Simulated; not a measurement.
Results at the PBE0-D4/def2-TZVP geometry: size of the dipole moment (ωB97M-V/def2-TZVPP) 0.62 D; size of the dipole moment (B3LYP/def2-TZVPP) 0.62 D; size of the dipole moment (PBE/def2-TZVPP) 0.69 D.

Task: Which molecule gave them?
A. `[CH3][Al]([NH2])[C](=N)F`
B. `OC[SiH2][TeH]`
C. `C1=C[SiH2]C1`
D. `CC#C[SiH3]`

Result: C. The others give `[CH3][Al]([NH2])[C](=N)F`: 1.56, 1.57, 1.51; `OC[SiH2][TeH]`: 1.56, 1.50, 1.39; `CC#C[SiH3]`: 1.64, 1.63, 1.68.

B3LYP here is the variant with VWN-RPA as its local correlation; programs differ in this.

Wall times of runs on species here: PBE0-D4/def2-TZVP vibrational analysis (3 runs), 2.4 to 3.3 min each. They ran on 2 to 4 threads of Arm Neoverse V1 or Arm Neoverse V2. Shared hosts; development build.
